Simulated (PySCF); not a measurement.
**Mayer bond orders and bond lengths**

MoO2(OMe)2, C₂H₆MoO₄ (singlet state).
Z-matrix (Å and degrees, PBE0-D3(BJ)/def2-SVP geometry), rows numbered from 1:
```
Mo
O   1  1.6792
O   1  1.6780  2  106.61
O   1  1.8492  2  110.15  3  -119.49
C   4  1.3981  1  141.27  2    54.08
H   5  1.1029  4  110.93  1   -56.47
H   5  1.1012  4  108.82  1  -175.95
H   5  1.1030  4  110.77  1    64.72
O   1  1.8471  2  110.58  3   119.59
C   9  1.3975  1  142.64  2   -72.05
H  10  1.1031  9  110.98  1   -50.63
H  10  1.1012  9  108.85  1  -170.21
H  10  1.1027  9  110.69  1    70.46
```

Bond orders from the PBE0/pcSseg-1 (def2-TZVP on Mo) density (PySCF). Isolated species at its PBE0-D3(BJ)/def2-SVP geometry, gas phase. Atoms past krypton carry effective core potentials; spin–orbit coupling is left out.

(1) Set the Mayer orders of the bonds between heavy atoms beside their lengths.

Answers

(1) 
```json
{"bond": "Mo1–O2", "length (Å)": "1.679", "Mayer order": "1.934"}
{"bond": "Mo1–O3", "length (Å)": "1.678", "Mayer order": "1.942"}
{"bond": "Mo1–O4", "length (Å)": "1.849", "Mayer order": "0.873"}
{"bond": "Mo1–O9", "length (Å)": "1.847", "Mayer order": "0.873"}
{"bond": "O4–C5", "length (Å)": "1.398", "Mayer order": "0.883"}
{"bond": "O9–C10", "length (Å)": "1.398", "Mayer order": "0.883"}
```

By pair of heavy elements: Mo–O: lowest Mo1–O4 and Mo1–O9 (0.873, 1.849 Å), highest Mo1–O3 (1.942, 1.678 Å). C–O: all 2 within 0.02 of one another (0.883 to 0.883). Bonds named together lie within 0.004.

Q: And the bonds to hydrogen?

A: C–H: 0.96 (6 bonds).

Q: Sum the orders of all bonds at each heavy atom with more than one neighbour.

A: Mo1 5.622, O4 1.756, C5 3.754, O9 1.756, C10 3.755. Orders between atoms that aren't bonded are not in these sums.

Mayer orders depend on the basis set.

Time and hardware: the PBE0/pcSseg-1 Mo:def2-TZVP NMR shielding run behind this (13 atoms in its input) took 28 s of wall time on one thread of Arm Neoverse V2, with a peak memory of 1 GiB. The host was shared with other jobs.
